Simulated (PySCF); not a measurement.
PySCF input for C₂H₄BFO₂, SMILES CC(=O)B(O)F, PBE/def2-TZVP. Geometry optimised at B3LYP-D3(BJ)/def2-SVP. The structure was generated by enumeration, and PubChem lists no compound with its InChIKey, so it may never have been made. The values are those of a single conformer.

```python
import numpy as np
from pyscf import gto, scf, dft, lo
from pyscf.data import radii
from pyscf.prop.polarizability import rks as pol

mol = gto.M(
    atom='''
    C    -0.82253007    1.82827165   -0.00000000
    C     0.23536681    0.75807941    0.00000000
    O     1.43146748    1.01552508    0.00000000
    B    -0.14145106   -0.81577608   -0.00000000
    O     0.87394755   -1.68537423    0.00000000
    F    -1.39996261   -1.23837545   -0.00000000
    H    -1.47527932    1.70548353    0.88142168
    H    -1.47527932    1.70548353   -0.88142168
    H    -0.36763280    2.82831646    0.00000000
    H     1.70476962   -1.17433721    0.00000000
    ''',
    basis='def2-TZVP',
    charge=0,
    spin=0,
    symmetry=True,
    max_memory=1600,
    verbose=4,
)
mf = dft.RKS(mol, xc='pbe').density_fit(auxbasis='def2-universal-jkfit')
mf.grids.level = 3
mf.conv_tol = 1e-10
mf.max_cycle = 100
mf.kernel()
mf.analyze()

# [left out here: the lines that compute and print the populations, bond orders and multipoles]
```

Output:

```
[...]
MO #158 (A" #52), energy= 3.81818895733504 occ= 0
MO #159 (A' #107), energy= 3.86688370287708 occ= 0
MO #160 (A' #108), energy= 3.923535787709 occ= 0
MO #161 (A' #109), energy= 3.95712914339354 occ= 0
MO #162 (A' #110), energy= 4.2066762073103 occ= 0
MO #163 (A' #111), energy= 4.21702018729587 occ= 0
MO #164 (A" #53), energy= 4.2333473434122 occ= 0
MO #165 (A' #112), energy= 4.30484888673491 occ= 0
MO #166 (A' #113), energy= 4.32975024896135 occ= 0
MO #167 (A' #114), energy= 4.51725446148418 occ= 0
MO #168 (A' #115), energy= 4.66909565519122 occ= 0
MO #169 (A" #54), energy= 5.04161744589298 occ= 0
MO #170 (A' #116), energy= 5.05868526049971 occ= 0
MO #171 (A" #55), energy= 5.12565865626385 occ= 0
MO #172 (A' #117), energy= 5.25653236785805 occ= 0
MO #173 (A" #56), energy= 5.29478076183458 occ= 0
MO #174 (A" #57), energy= 5.41895615993361 occ= 0
MO #175 (A" #58), energy= 5.43266841096047 occ= 0
MO #176 (A' #118), energy= 5.47896515915061 occ= 0
MO #177 (A' #119), energy= 5.52672419996273 occ= 0
MO #178 (A' #120), energy= 5.80656405314389 occ= 0
MO #179 (A" #59), energy= 5.93443483202466 occ= 0
MO #180 (A' #121), energy= 6.0776069955107 occ= 0
MO #181 (A' #122), energy= 6.15674941438808 occ= 0
MO #182 (A" #60), energy= 6.20124184891657 occ= 0
MO #183 (A' #123), energy= 6.25905581048003 occ= 0
MO #184 (A" #61), energy= 6.28370044036385 occ= 0
MO #185 (A' #124), energy= 6.3325635632775 occ= 0
MO #186 (A" #62), energy= 6.51378667017375 occ= 0
MO #187 (A' #125), energy= 6.59886239539818 occ= 0
MO #188 (A" #63), energy= 6.65253567322634 occ= 0
MO #189 (A' #126), energy= 6.71770877796096 occ= 0
MO #190 (A' #127), energy= 6.72600387120951 occ= 0
MO #191 (A" #64), energy= 6.73606126717667 occ= 0
MO #192 (A' #128), energy= 6.83752810379792 occ= 0
MO #193 (A" #65), energy= 6.87934528798114 occ= 0
MO #194 (A' #129), energy= 6.89381010939573 occ= 0
MO #195 (A' #130), energy= 6.91901780097994 occ= 0
MO #196 (A' #131), energy= 6.96253785943405 occ= 0
MO #197 (A" #66), energy= 6.98084721853176 occ= 0
MO #198 (A' #132), energy= 7.14972884734629 occ= 0
MO #199 (A' #133), energy= 7.41264783219189 occ= 0
MO #200 (A" #67), energy= 8.20484247678355 occ= 0
MO #201 (A' #134), energy= 8.2775403911699 occ= 0
MO #202 (A" #68), energy= 8.59681882638227 occ= 0
MO #203 (A' #135), energy= 8.74491141645395 occ= 0
MO #204 (A' #136), energy= 8.86677536822813 occ= 0
MO #205 (A' #137), energy= 15.6700829866069 occ= 0
MO #206 (A' #138), energy= 22.0079707208412 occ= 0
MO #207 (A' #139), energy= 22.7876195073933 occ= 0
MO #208 (A' #140), energy= 43.0964362065603 occ= 0
MO #209 (A' #141), energy= 43.4486012127205 occ= 0
MO #210 (A' #142), energy= 56.7136932518623 occ= 0
 ** Mulliken pop on meta-lowdin orthogonal AOs  **
 ** Mulliken pop  **
pop of  0 C 1s            1.99985
pop of  0 C 2s            1.04726
pop of  0 C 3s            0.00263
pop of  0 C 4s            0.00170
pop of  0 C 5s            0.00010
pop of  0 C 2px           1.09906
pop of  0 C 2py           1.09744
pop of  0 C 2pz           1.12297
pop of  0 C 3px           0.00390
pop of  0 C 3py           0.00332
pop of  0 C 3pz           0.00197
pop of  0 C 4px           0.00076
pop of  0 C 4py           0.00072
pop of  0 C 4pz           0.00014
pop of  0 C 3dxy          0.00135
pop of  0 C 3dyz          0.00040
pop of  0 C 3dz^2         0.00087
pop of  0 C 3dxz          0.00091
pop of  0 C 3dx2-y2       0.00070
pop of  0 C 4dxy          0.00015
pop of  0 C 4dyz          0.00004
pop of  0 C 4dz^2         0.00018
pop of  0 C 4dxz          0.00017
pop of  0 C 4dx2-y2       0.00059
pop of  0 C 4f-3          0.00025
pop of  0 C 4f-2          0.00002
pop of  0 C 4f-1          0.00010
pop of  0 C 4f+0          0.00001
pop of  0 C 4f+1          0.00116
pop of  0 C 4f+2          0.00004
pop of  0 C 4f+3          0.00071
pop of  1 C 1s            1.99986
pop of  1 C 2s            0.99033
pop of  1 C 3s            0.00670
pop of  1 C 4s            0.00061
pop of  1 C 5s            0.00014
pop of  1 C 2px           0.88632
pop of  1 C 2py           1.09918
pop of  1 C 2pz           0.72919
pop of  1 C 3px           0.01118
pop of  1 C 3py           0.00487
pop of  1 C 3pz           0.00180
pop of  1 C 4px           0.00141
pop of  1 C 4py           0.00046
pop of  1 C 4pz           0.00012
pop of  1 C 3dxy          0.00404
pop of  1 C 3dyz          0.00007
pop of  1 C 3dz^2         0.00138
pop of  1 C 3dxz          0.00243
pop of  1 C 3dx2-y2       0.00196
pop of  1 C 4dxy          0.00061
pop of  1 C 4dyz          0.00016
pop of  1 C 4dz^2         0.00014
pop of  1 C 4dxz          0.00022
pop of  1 C 4dx2-y2       0.00079
pop of  1 C 4f-3          0.00064
pop of  1 C 4f-2          0.00002
pop of  1 C 4f-1          0.00038
pop of  1 C 4f+0          0.00038
pop of  1 C 4f+1          0.00065
pop of  1 C 4f+2          0.00006
pop of  1 C 4f+3          0.00072
pop of  2 O 1s            1.99993
pop of  2 O 2s            1.69486
pop of  2 O 3s            0.00829
pop of  2 O 4s            0.00032
pop of  2 O 5s            0.00006
pop of  2 O 2px           1.49757
pop of  2 O 2py           1.84494
pop of  2 O 2pz           1.30747
pop of  2 O 3px           0.00215
pop of  2 O 3py           0.00742
pop of  2 O 3pz           0.00094
pop of  2 O 4px           0.00014
pop of  2 O 4py           0.00030
pop of  2 O 4pz           0.00001
pop of  2 O 3dxy          0.00254
pop of  2 O 3dyz          0.00023
pop of  2 O 3dz^2         0.00211
pop of  2 O 3dxz          0.00255
pop of  2 O 3dx2-y2       0.00534
pop of  2 O 4dxy          0.00012
pop of  2 O 4dyz          0.00001
pop of  2 O 4dz^2         0.00018
pop of  2 O 4dxz          0.00004
pop of  2 O 4dx2-y2       0.00033
pop of  2 O 4f-3          0.00022
pop of  2 O 4f-2          0.00002
pop of  2 O 4f-1          0.00001
pop of  2 O 4f+0          0.00003
pop of  2 O 4f+1          0.00019
pop of  2 O 4f+2          0.00008
pop of  2 O 4f+3          0.00035
pop of  3 B 1s            1.99953
pop of  3 B 2s            0.70536
pop of  3 B 3s            0.00928
pop of  3 B 4s            0.00051
pop of  3 B 5s            0.00116
pop of  3 B 2px           0.54862
pop of  3 B 2py           0.75199
pop of  3 B 2pz           0.47045
pop of  3 B 3px           0.01909
pop of  3 B 3py           0.01738
pop of  3 B 3pz           0.00351
pop of  3 B 4px           0.00271
pop of  3 B 4py           0.00155
pop of  3 B 4pz           0.00021
pop of  3 B 3dxy          0.00272
pop of  3 B 3dyz          0.00041
pop of  3 B 3dz^2         0.00104
pop of  3 B 3dxz          0.00569
pop of  3 B 3dx2-y2       0.00343
pop of  3 B 4dxy          0.00154
pop of  3 B 4dyz          0.00038
pop of  3 B 4dz^2         0.00033
pop of  3 B 4dxz          0.00023
pop of  3 B 4dx2-y2       0.00128
pop of  3 B 4f-3          0.00088
pop of  3 B 4f-2          0.00006
pop of  3 B 4f-1          0.00045
pop of  3 B 4f+0          0.00059
pop of  3 B 4f+1          0.00102
pop of  3 B 4f+2          0.00013
pop of  3 B 4f+3          0.00038
pop of  4 O 1s            1.99993
pop of  4 O 2s            1.57271
pop of  4 O 3s            0.00328
pop of  4 O 4s            0.00115
pop of  4 O 5s            0.00005
pop of  4 O 2px           1.41397
pop of  4 O 2py           1.73828
pop of  4 O 2pz           1.69937
pop of  4 O 3px           0.00625
pop of  4 O 3py           0.00318
pop of  4 O 3pz           0.00103
pop of  4 O 4px           0.00040
pop of  4 O 4py           0.00064
pop of  4 O 4pz           0.00018
pop of  4 O 3dxy          0.00514
pop of  4 O 3dyz          0.00251
pop of  4 O 3dz^2         0.00339
pop of  4 O 3dxz          0.00003
pop of  4 O 3dx2-y2       0.00139
pop of  4 O 4dxy          0.00033
pop of  4 O 4dyz          0.00017
pop of  4 O 4dz^2         0.00042
pop of  4 O 4dxz          0.00000
pop of  4 O 4dx2-y2       0.00012
pop of  4 O 4f-3          0.00056
pop of  4 O 4f-2          0.00001
pop of  4 O 4f-1          0.00022
pop of  4 O 4f+0          0.00014
pop of  4 O 4f+1          0.00025
pop of  4 O 4f+2          0.00002
pop of  4 O 4f+3          0.00005
pop of  5 F 1s            1.99995
pop of  5 F 2s            1.76943
pop of  5 F 3s            0.00298
pop of  5 F 4s            0.00085
pop of  5 F 5s            0.00003
pop of  5 F 2px           1.75026
pop of  5 F 2py           1.90200
pop of  5 F 2pz           1.82959
pop of  5 F 3px           0.00068
pop of  5 F 3py           0.00336
pop of  5 F 3pz           0.00104
pop of  5 F 4px           0.00042
pop of  5 F 4py           0.00013
pop of  5 F 4pz           0.00013
pop of  5 F 3dxy          0.00208
pop of  5 F 3dyz          0.00021
pop of  5 F 3dz^2         0.00121
pop of  5 F 3dxz          0.00136
pop of  5 F 3dx2-y2       0.00296
pop of  5 F 4dxy          0.00029
pop of  5 F 4dyz          0.00003
pop of  5 F 4dz^2         0.00021
pop of  5 F 4dxz          0.00013
pop of  5 F 4dx2-y2       0.00045
pop of  5 F 4f-3          0.00015
pop of  5 F 4f-2          0.00002
pop of  5 F 4f-1          0.00001
pop of  5 F 4f+0          0.00002
pop of  5 F 4f+1          0.00009
pop of  5 F 4f+2          0.00003
pop of  5 F 4f+3          0.00011
pop of  6 H 1s            0.84728
pop of  6 H 2s            0.00413
pop of  6 H 3s            0.00254
pop of  6 H 2px           0.00032
pop of  6 H 2py           0.00005
pop of  6 H 2pz           0.00039
pop of  7 H 1s            0.84728
pop of  7 H 2s            0.00413
pop of  7 H 3s            0.00254
pop of  7 H 2px           0.00032
pop of  7 H 2py           0.00005
pop of  7 H 2pz           0.00039
pop of  8 H 1s            0.85551
pop of  8 H 2s            0.00568
pop of  8 H 3s            0.00277
pop of  8 H 2px           0.00014
pop of  8 H 2py           0.00050
pop of  8 H 2pz           0.00001
pop of  9 H 1s            0.61515
pop of  9 H 2s            0.00847
pop of  9 H 3s            0.00658
pop of  9 H 2px           0.00081
pop of  9 H 2py           0.00125
pop of  9 H 2pz           0.00130
 [note: PySCF takes these on meta-Lowdin orbitals]
 ** Mulliken atomic charges  **
charge of    0C =     -0.38947
charge of    1C =      0.25315
charge of    2O =     -0.37877
charge of    3B =      0.44807
charge of    4O =     -0.45520
charge of    5F =     -0.27019
charge of    6H =      0.14529
charge of    7H =      0.14529
charge of    8H =      0.13540
charge of    9H =      0.36644
Dipole moment(X, Y, Z, Debye): -0.80895,  1.22731, -0.00000
Mulliken charges [-0.302   0.087  -0.2709  0.2834 -0.316  -0.212   0.1349  0.1349  0.1299
  0.3309] spin [0. 0. 0. 0. 0. 0. 0. 0. 0. 0.]
lowdin charges [-0.2641 -0.2916  0.1635 -0.8812  0.2568  0.3569  0.1487  0.1487  0.1332
  0.2291] spin [0. 0. 0. 0. 0. 0. 0. 0. 0. 0.]
 [note: plain Löwdin charges, and the Wiberg indices on the same orbitals, depend strongly on the basis; here the signs on B, O, F and the carbonyl C are opposite to those of every other scheme]
meta_lowdin charges [-0.3895  0.2531 -0.3788  0.4481 -0.4552 -0.2702  0.1453  0.1453  0.1354
  0.3664] spin [0. 0. 0. 0. 0. 0. 0. 0. 0. 0.]
IAO charges [-0.4772  0.2226 -0.377   0.5303 -0.5005 -0.2965  0.174   0.174   0.167
  0.3834] spin [0. 0. 0. 0. 0. 0. 0. 0. 0. 0.]
bond order C1-C2: Mayer 0.953, Wiberg (Lowdin) 1.292
bond order C1-O3: Mayer -0.034, Wiberg (Lowdin) 0.190
bond order C2-O3: Mayer 1.969, Wiberg (Lowdin) 2.570
bond order C1-B4: Mayer -0.020, Wiberg (Lowdin) 0.165
bond order C2-B4: Mayer 0.958, Wiberg (Lowdin) 1.032
bond order O3-B4: Mayer 0.053, Wiberg (Lowdin) 0.270
bond order C2-O5: Mayer -0.005, Wiberg (Lowdin) 0.125
bond order B4-O5: Mayer 1.458, Wiberg (Lowdin) 2.096
bond order B4-F6: Mayer 1.222, Wiberg (Lowdin) 2.091
bond order C1-H7: Mayer 0.930, Wiberg (Lowdin) 0.868
bond order C1-H8: Mayer 0.930, Wiberg (Lowdin) 0.868
bond order C1-H9: Mayer 0.953, Wiberg (Lowdin) 0.893
bond order B4-H10: Mayer 0.023, Wiberg (Lowdin) 0.162
bond order O5-H10: Mayer 0.832, Wiberg (Lowdin) 0.889
dipole / D [-0.809   1.2273  0.    ] traceless quadrupole (Buckingham) / D A [[-0.8095 -7.1379 -0.    ]
 [-7.1379 -3.2864 -0.    ]
 [-0.     -0.      4.0959]]
ESP charges [-0.5816  0.496  -0.4664  0.426  -0.508  -0.2308  0.1586  0.1586  0.1836
  0.364 ]
Isotropic polarizability 45.0208622819
Polarizability anisotropy 18.8304733445
 [note: in bohr^3; PySCF forms this from the diagonal elements alone (52.27, 50.27, 32.52) and omits xy = -3.72, so the rotation-invariant anisotropy is larger]
```

Self-consistency was reached.

Cost: around 70 core-seconds (rough).
